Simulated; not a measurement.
Two isomers of C2H9BSi2: A = `CB1[SiH2]C[SiH2]1`, B = `CBC1[SiH2][SiH2]1`.

Gas-phase electronic energies from the program, PBE0-D4/def2-TZVP geometries. CCSD(T)/CBS adds triple-zeta CCSD(T) − MP2 to the extrapolated MP2 energy (def2 sets, frozen cores). Functionals use def2-TZVPP. B3LYP here is the variant with VWN-RPA as its local correlation; programs differ in this. One conformer a species, not always the lowest.

A:

Z-matrix (Å, degrees):
```
Si
B 1 2.040
Si 1 2.713 2 48.3
C 1 1.900 2 89.1 3 -19.6
H 1 1.495 2 108.9 3 91.0
H 1 1.494 2 123.5 3 -141.3
C 2 1.542 1 138.4 3 179.5
H 3 1.495 1 103.1 2 103.7
H 3 1.494 1 148.6 2 -87.8
H 4 1.089 1 118.6 2 144.7
H 4 1.095 1 109.4 2 -90.1
H 7 1.105 2 102.6 1 90.7
H 7 1.092 2 115.7 1 -23.9
H 7 1.092 2 115.6 1 -154.8
```

B:

Z-matrix (Å, degrees):
```
C
B 1 1.564
H 1 1.092 2 114.8
H 1 1.098 2 108.9 3 -121.4
H 1 1.096 2 110.8 3 123.8
C 2 1.523 1 124.9 3 3.5
H 2 1.210 1 117.8 3 -176.2
Si 6 1.904 2 112.4 1 149.8
Si 6 1.927 2 105.8 1 -134.6
H 6 1.088 2 118.6 1 1.7
H 8 1.479 6 117.0 2 -18.2
H 8 1.482 6 114.3 2 -153.6
H 9 1.479 6 116.9 2 10.0
H 9 1.482 6 113.2 2 143.3
```

Task: Which isomer does CCSD(T)/CBS put lower? Give the gap. (An estimate is asked.)

Result: Computed: B, by 13.9 kJ/mol.

Task: Give E(B) − E(A) in kJ/mol with r2SCAN-D4, PBE-D4, MP2/def2-TZVPP, ωB97M-V, CCSD/def2-TZVPP, B3LYP, HF/def2-TZVPP. (Estimate.)

Result: Computed: r2SCAN-D4 -16.3, PBE-D4 -11.2, MP2/def2-TZVPP -22.1, ωB97M-V -16.0, CCSD/def2-TZVPP -11.7, B3LYP -14.1, HF/def2-TZVPP -7.8. None reverses the order clearly.

Largest T1 diagnostic: 0.013.

In def2-TZVPP, CCSD(T) changes the Hartree–Fock value by −6.3 kJ/mol (the triples alone add −2.4 kJ/mol) and MP2 changes it by −14.3 kJ/mol.

Wall times of runs on species here (14 atoms): PBE-D4/def2-TZVPP single point (2 runs), 3.2 to 5 s each; PBE0-D4/def2-TZVPP single point (2 runs), 3.9 to 6.5 s each; B97M-V/def2-TZVPP single point, 12 s; wB97M-V/def2-TZVPP single point (2 runs), 15 to 22 s each; PBE0-D4/def2-TZVP vibrational analysis, 3.6 min; CCSD(T)/def2-TZVPP single point (2 runs), 12 to 16 min each. They ran on 4 threads of Arm Neoverse V1 or Arm Neoverse V2. The hosts were shared with other jobs. The program was a development build.
